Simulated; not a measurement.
Species: Fm34+. Configuration: [Kr] 4d10 4f14 5s2 5p4 (the NIST ground configuration). All-electron calculation, Dirac Kohn-Sham, PBE, spin-unpolarised, spherical densities, point nucleus; open shells fill j = l - 1/2 first. Program: a radial shooting solver on a logarithmic mesh with Libxc functionals.

Radial electron density D(r) = 4 pi r^2 rho(r):

r (bohr)   D(r) (e/bohr)
0.0006522          22.51
0.0007413          26.33
0.0008425          30.72
0.0009576          35.75
0.001097           41.84
0.001247           48.35
0.001417           55.63
0.001624           64.23
0.001845           73.14
0.002097           82.78
0.002384           93.05
0.002731           104.5
0.003104           115.4
0.003528           126.2
0.004042           137.2
0.004593           146.4
0.005221           154.2
0.005934           159.9
0.006798           163.3
0.007726           163.8
0.008781           161.6
0.01006            156.9
0.01143            151.3
0.013              145.7
0.01477            142.0
0.01692            141.6
0.01923            146.0
0.02186            155.1
0.02504            168.5
0.02846            182.0
0.03235            192.6
0.03677            196.9
0.04212            192.7
0.04788            181.8
0.05441            168.8
0.06234            159.7
0.07085            160.9
0.08053            171.8
0.09153            186.1
0.1049             194.0
0.1192             186.7
0.1355             165.8
0.1552             139.9
0.1764             125.3
0.2005             125.9
0.2278             135.3
0.261              140.1
0.2967             129.6
0.3372             105.7
0.3863             75.88
0.4391             52.53
0.499              36.31
0.5672             24.92
0.6498             15.32
0.7385             8.198
0.8394             3.512
0.9616             1.066
1.093             0.2527
1.242            0.04232
1.412           0.004802
1.617          0.0002946

D(r) has 4 maxima, at r = 0.00742, 0.0371, 0.106, 0.255 bohr, and minima at 0.0160, 0.0654, 0.187 bohr, inside which lie 2.13, 10.75, 30.41 electrons.

Timing: the calculation behind this took 0.15 s (wall time) on one thread (processor not recorded).
